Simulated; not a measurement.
A set of 12 reactions (ligand exchange), with CCSD(T)/CBS values in kJ/mol:

```csv
reaction,ΔE
`[OH][Ge]([OH])([SiH3])[Cl]` + CH₃OH → `C[O][Ge]([OH])([SiH3])[Cl]` + H₂O,-4.8
`[SiH3][SiH]1CBC1` + `OBN[SiH3]` → `OBN([SiH3])[SiH3]` + `B1C[SiH2]C1`,-44.6
`[GaH2][GaH2]` + `[CH3][Al]([OH])[SeH]` → `[CH3][Al]([OH])[Se][GaH2]` + `[GaH3]`,-113.2
`FB(F)C[SiH3]` + `B[Si](O)(F)Cl` → `B[Si](F)(Cl)O[SiH3]` + `CB(F)F`,-99.3
`C[S][Zn][Br]` + HCl → `[Cl][Zn][Br]` + CH₃SH,-46.2
`[CH3][Ge]([F])([F])[AlH2]` + `NCS` → `[AlH2][NH]CS` + `[CH3][GeH]([F])[F]`,-85.2
`C[N](C)[Ga]([F])[SH]` + H₂Se → `[F][Ga]([SH])[SeH]` + `CNC`,-59.1
`[CH3][Al]([OH])[Br]` + HBr → `[OH][Al]([Br])[Br]` + CH₄,-154.6
`C=[N][GeH2][CH3]` + `C#CO` → `C#C[O][GeH2][CH3]` + `C=N`,-48.2
`C[O][GeH]([Cl])[O][SiH3]` + H₂S → `C[O][GeH]([SH])[Cl]` + `O[SiH3]`,7.7
`BN(C)[SiH2]F` + `[BH2][AlH][OH]` → `B[O][AlH][BH2]` + `CN[SiH2]F`,-3.3
`C[SiH](N)[GaH2]` + H₂S → `N[SiH](S)[GaH2]` + CH₄,-83.0
```

Calculated with an electronic-structure code (gas phase, PBE0-D4/def2-TZVP geometries, no zero-point term in ΔE). CBS: MP2 limit from def2 TZ/QZ plus the TZ coupled-cluster correction, frozen cores. This one scheme is used for every species. DFT in def2-TZVPP. B3LYP here is the variant with VWN-RPA as its local correlation; programs differ in this. For Br, Ga, Ge, Se outer-core shells are correlated without core-valence functions, which leaves a few kJ/mol of doubt a bond. Scalar relativity is left out up to krypton. Each species was taken in one conformer, which may not be the lowest. Close contacts that the SMILES don't draw, and that count in the energies: Ga···O 2.10 Å in `[CH3][Al]([OH])[Se][GaH2]`; Ga···S 2.70 Å in `N[SiH](S)[GaH2]`.

Q: Give the mean, mean absolute and largest difference (level minus CCSD(T)/CBS, kJ/mol) for: r2SCAN-D4, PBE0-D4, ωB97M-V, B2PLYP, PBE, r2SCAN, B3LYP, MP2/def2-TZVPP, SCS-MP2/def2-TZVPP, CCSD(T)/def2-TZVPP, HF/def2-QZVPP, SCS-MP2/def2-QZVPP, HF/CBS(def2), CCSD/CBS(def2). (Estimate.)

A: The calculation gave: 
```
             level  mean  mean absolute  largest
         r2SCAN-D4  -1.0            4.4    -10.7
           PBE0-D4   1.8            6.4     14.9
           ωB97M-V  -0.2            2.7      5.4
            B2PLYP  -0.5            3.2     -7.1
               PBE   5.0           11.8     23.0
            r2SCAN  -1.0            4.6    -10.4
             B3LYP   1.5            7.0     19.5
    MP2/def2-TZVPP  -2.5            4.0    -14.0
SCS-MP2/def2-TZVPP  -1.9            4.2     -9.6
CCSD(T)/def2-TZVPP   0.6            2.2     -4.3
     HF/def2-QZVPP  -5.7           14.7     26.3
SCS-MP2/def2-QZVPP  -2.3            4.0     -8.6
      HF/CBS(def2)  -5.7           14.8     26.5
    CCSD/CBS(def2)  -0.1            2.4      6.2
```

The largest T1 diagnostic in the set is 0.014, for `[GaH2][GaH2]` (customary mark 0.02).

CCSD(T)/CBS is a level of theory with its own doubt, and the functionals carry their triple-zeta basis error, so these figures describe this set and don't rank the functionals.

Wall times of runs on species here (2 to 14 atoms): PBE0-D4/def2-TZVPP single point (46 runs), 0.2 to 10 s each on 2 to 4 threads, plus one NVIDIA H100 GPU for 4 of the runs; B97M-V/def2-TZVPP single point (35 runs), 0.55 to 18 s each on 2 to 4 threads, plus one NVIDIA H100 GPU for one of the runs; wB97M-V/def2-TZVPP single point (46 runs), 0.55 to 24 s each on 2 to 4 threads, plus one NVIDIA H100 GPU for 4 of the runs; MP2/def2-QZVPP single point (32 runs), 3.7 to 54 s each on 2 to 4 threads, plus one NVIDIA H100 GPU for 6 of the runs; PBE0-D4/def2-TZVP relaxation (46 runs), 0.6 s to 3.1 min each on 2 to 4 threads, plus one NVIDIA H100 GPU for 7 of the runs; PBE0-D4/def2-TZVP vibrational analysis (35 runs), 0.8 s to 3.6 min each on 2 to 4 threads, plus one NVIDIA H100 GPU for 3 of the runs. They ran on various AMD EPYC, Arm Neoverse and Intel Xeon processors (where recorded). Some hosts and some GPUs were shared with other jobs. The program was a development build.
